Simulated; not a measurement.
Reactions of `[F][AlH][F]`.

Program: an electronic-structure code. Geometries: PBE0-D4/def2-TZVP. ΔE: electronic, gas phase. CCSD(T)/CBS is the MP2 limit (def2-TZVPP, def2-QZVPP) plus CCSD(T) − MP2 in def2-TZVPP, frozen cores. This one scheme is used for every species. Functionals use def2-TZVPP. B3LYP here is the variant with VWN-RPA as its local correlation; programs differ in this. For Ga, Se outer-core shells are correlated without core-valence functions, which leaves a few kJ/mol of doubt a bond. Scalar relativity is left out up to krypton. One conformer a species, not always the lowest.

```tsv
reaction	CCSD/CBS(def2) (kcal/mol)	MP2/CBS(def2) (kcal/mol)	B3LYP-D4 (kcal/mol)
`[F][AlH][F]` + `O[SiH3]` → `[F][AlH][O][SiH3]` + H–F	4.9	4.9	5.3
`[F][AlH][F]` + H₂Se → `[F][AlH][SeH]` + H–F	15.4	14.4	16.8
`[F][AlH][F]` + PH₃ → `[F][AlH][PH2]` + H–F	33.9	33.5	34.5
`[F][AlH][F]` + `C=C(O)[SiH3]` → `C=C([SiH3])[O][AlH][F]` + H–F	12.0	11.5	11.6
`[F][AlH][F]` + `[CH3][AlH][SiH2][SeH]` → `[CH3][AlH][AlH][F]` + `F[SiH2][SeH]`	14.4	16.1	14.6
`[F][AlH][F]` + `C[B-]1(F)OC(C(F)(F)F)=CC(C(F)(F)F)=[O+]1` → `FC(F)(F)C1=CC(C(F)(F)F)=[O+][Al-]([F])([F])[O]1` + `CBF`	-27.8	-25.9	-28.0
`[F][AlH][F]` + `CC(C)OB(O)F` → `CC(C)[O][AlH][F]` + `OB(F)F`	9.5	9.8	8.1
`[F][AlH][F]` + `C[SeH]` → `C[Se][AlH][F]` + H–F	17.0	15.7	17.9
`[F][AlH][F]` + `C[CH2][Ga]([Cl])[O]C(C)C` → `C[CH2][Al]([F])[F]` + `CC(C)[O][GaH][Cl]`	0.6	1.5	-0.7
`[F][AlH][F]` + `N[SiH3]` → `[F][AlH][NH][SiH3]` + H–F	19.0	18.5	19.6
```

(1) Give the CCSD(T)/CBS values in the same order. (Estimate.)

Largest T1 diagnostic: 0.015, for `C[B-]1(F)OC(C(F)(F)F)=CC(C(F)(F)F)=[O+]1`.

Answers

(1) The calculation gave: 4.9, 14.9, 33.1, 11.8, 14.8, -26.3, 9.6, 16.2, 0.8, 18.5 kcal/mol.

Wall times of runs on species here (2 to 20 atoms): PBE0-D4/def2-TZVPP single point (26 runs), 0.15 to 8.5 s each on 2 to 11 threads, plus one NVIDIA H100 GPU for 6 of the runs; PBE0-D4/def2-TZVP vibrational analysis (20 runs), 1.2 s to 2.5 min each on 2 to 4 threads, plus one NVIDIA H100 GPU for one of the runs. They ran on various AMD EPYC, Arm Neoverse and Intel Xeon processors (where recorded). Some hosts and some GPUs were shared, so the times are rough. The program was a development build.
